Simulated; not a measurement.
Input (CCSD(T,full)/cc-pwCVTZ):
A basis named .json is the Basis Set Exchange file of that set.

Input:
```yaml
crystal:
  periodic: [false, false, false]
  atoms:
    - {symbol: C, position_ang: [-1.90075495, 0.29902125, 0.01157465]}
    - {symbol: C, position_ang: [-1.05964596, -0.55464905, 0.52081191]}
    - {symbol: C, position_ang: [0.39585359, -0.82121586, 0.53875355]}
    - {symbol: C, position_ang: [1.13716603, 0.16544316, -0.25245602]}
    - {symbol: N, position_ang: [1.67288936, 0.96265292, -0.88426463]}
    - {symbol: H, position_ang: [-2.96872122, 0.23020595, 0.18694617]}
    - {symbol: H, position_ang: [-1.55907494, 1.12373960, -0.61690052]}
    - {symbol: H, position_ang: [0.60685723, -1.81895025, 0.14297134]}
    - {symbol: H, position_ang: [0.77500114, -0.80516275, 1.56473087]}
basis:
  gaussian:
    orbitals: cc-pwCVTZ.json
magnetization: {spin_polarized: true, initial_magnetization: 1}
correlation: {method: ccsd_t, frozen_orbitals: {C: 0, H: 0, N: 0}}
```

Output:

```
Functional definition: HF
integrals: 3.29 GiB planned
1591 factors; integrals over basis functions are off by at most 8.6e-4 eV
mean field: 1.26 GiB planned
mean field evaluation 1: about -5661.8058 eV, gradient 2.7e1 eV
mean field evaluation 2: about -5661.8115 eV, gradient 2.7e1 eV
mean field evaluation 4: about -5666.0193 eV, gradient 5.0e0 eV
mean field evaluation 8: about -5666.2934 eV, gradient 5.8e-1 eV
mean field evaluation 16: about -5666.3517 eV, gradient 1.0e-3 eV
mean field evaluation 32: about -5666.2811 eV, gradient 8.8e-1 eV
mean field evaluation 64: about -5663.4785 eV, gradient 2.4e-1 eV
mean field -5666.35171618 eV, -208.2345847783 hartree, gradient 2.9e-6 eV, S^2 0.922557; 3 other end points of the search recorded, 0 dependent functions left out
determinant -5666.35171618 eV, -208.2345847783 hartree, with singles and doubles -5695.35550978 eV, -209.3004545338 hartree
determinant -5663.47978751 eV, -208.1290433467 hartree, with singles and doubles -5692.25492642 eV, -209.1865101969 hartree
reference -5666.35171618 eV, -208.2345847783 hartree; 18, 17 occupied and 253, 254 virtual orbitals, 1591 factors
second order -27.83685115 eV of doubles, -0.00000000 eV of singles
coupled cluster: 6.72 GiB planned
cycle   1  -28.91434495 eV  change    -6.5e0 eV  update   3.2e-2
cycle   2  -29.02958357 eV  change   -1.2e-1 eV  update   7.8e-3
cycle   3  -29.02186039 eV  change    7.7e-3 eV  update   4.2e-3
cycle   4  -29.02819809 eV  change   -6.3e-3 eV  update   2.2e-3
cycle   5  -29.03049457 eV  change   -2.3e-3 eV  update   1.1e-3
cycle   6  -29.03228635 eV  change   -1.8e-3 eV  update   4.6e-4
cycle   7  -29.03318100 eV  change   -8.9e-4 eV  update   1.7e-4
cycle   8  -29.03331299 eV  change   -1.3e-4 eV  update   7.2e-5
cycle   9  -29.03334551 eV  change   -3.3e-5 eV  update   3.5e-5
coupled cluster: 6.83 GiB planned
perturbative correction -1.18485230 eV, -0.0435425188 hartree
Total energy: -5696.56991398 eV, -209.3450830652 hartree
```

The determinant is spin-contaminated: <S^2> is 0.92 against 0.75 for a pure state.
